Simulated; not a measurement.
Reactions of AuHO, SMILES `[OH][Au]`.

Computed with an electronic-structure code on PBE0-D4/def2-TZVP structures; ΔE is electronic, products minus reactants. CCSD(T)/CBS is the MP2 limit (def2-TZVPP, def2-QZVPP) plus CCSD(T) − MP2 in def2-TZVPP, frozen cores. This one scheme is used for every species. Functionals use def2-TZVPP. B3LYP here is the variant with VWN-RPA as its local correlation; programs differ in this. Elements past krypton have def2 core potentials. For Au, Br, Ge, Te outer-core shells are correlated without core-valence functions, which leaves a few kJ/mol of doubt a bond. Scalar relativity is left out up to krypton. One conformer a species, not always the lowest.

```tsv
reaction	B3LYP-D4 (kcal/mol)	ωB97M-V (kcal/mol)	PBE-D4 (kcal/mol)	CCSD/CBS(def2) (kcal/mol)
`[OH][Au]` + `CN(C)[Si]F` → `C[N](C)[Au]` + `O[Si]F`	-14.5	-12.1	-15.2	-15.2
`[OH][Au]` + `[F][GeH2][Br]` → `[F][Au]` + `[OH][GeH2][Br]`	7.7	5.6	9.1	7.7
`[OH][Au]` + `Cl[SiH]1C[Te]1` → `[Cl][Au]` + `O[SiH]1C[Te]1`	-30.9	-33.4	-26.8	-33.4
`[OH][Au]` + HBr → `[Br][Au]` + H₂O	-38.7	-41.1	-35.9	-42.4
2 `[OH][Au]` → `[Au][Au]` + `OO`	2.5	5.1	4.6	4.1
`[OH][Au]` + `FC(F)F` → `[AuH]` + `OC(F)(F)F`	-21.9	-23.4	-22.6	-24.1
```

Give the CCSD(T)/CBS values in the same order. (An estimate is asked.)

Computed: -16.4, 8.7, -31.5, -40.7, 5.3, -23.5 kcal/mol.

Largest T1 diagnostic: 0.030, for `[F][Au]`, so its coupled-cluster energy is less sure.

Wall-clock times of runs on species here (2 to 11 atoms): PBE-D4/def2-TZVPP single point (18 runs), 0.25 to 3.8 s each; PBE0-D4/def2-TZVP vibrational analysis (17 runs), 0.8 s to 2.5 min each. They ran on 2 to 4 threads of various AMD EPYC and Arm Neoverse processors (where recorded). Some hosts were shared, so the times are rough. The program was a development build.
